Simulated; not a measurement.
Species: Ac11+. Configuration: [Xe] 4f14 5d10. All-electron calculation, non-relativistic Kohn-Sham, TPSS, spin-polarised, spherical densities, point nucleus; meta-GGA in the generalised Kohn-Sham scheme; relativity is left out, which matters for an element this heavy. Program: a radial shooting solver on a logarithmic mesh with Libxc functionals.

Unscreened Slater integrals over Kohn-Sham orbitals (eV). They are taken over the spin-up orbitals.

integral,value
"F0(5d,5d)",26.452
"F2(5d,5d)",14.171
"F4(5d,5d)",9.6958
"F0(5d,5p)",27.760
"F2(5d,5p)",14.830
"G1(5d,5p)",18.777
"G3(5d,5p)",11.910
"F0(5d,5s)",28.264
"G2(5d,5s)",14.482
"F0(5d,4f)",33.439
"F2(5d,4f)",8.9542
"F4(5d,4f)",4.3341
"G1(5d,4f)",2.5292
"G3(5d,4f)",2.6533
"G5(5d,4f)",2.2167
"F0(5p,5p)",29.335
"F2(5p,5p)",15.954
"F0(5p,5s)",29.953
"G1(5p,5s)",20.891
"F0(5p,4f)",36.394
"F2(5p,4f)",10.750
"G2(5p,4f)",3.1407
"G4(5p,4f)",2.9191
"F0(5s,5s)",30.623
"F0(5s,4f)",37.682
"G3(5s,4f)",3.3322
"F0(4f,4f)",66.575
"F2(4f,4f)",34.310
"F4(4f,4f)",22.148
"F6(4f,4f)",16.125

The calculation behind this needed 0.22 s of wall time on one thread (processor not recorded).
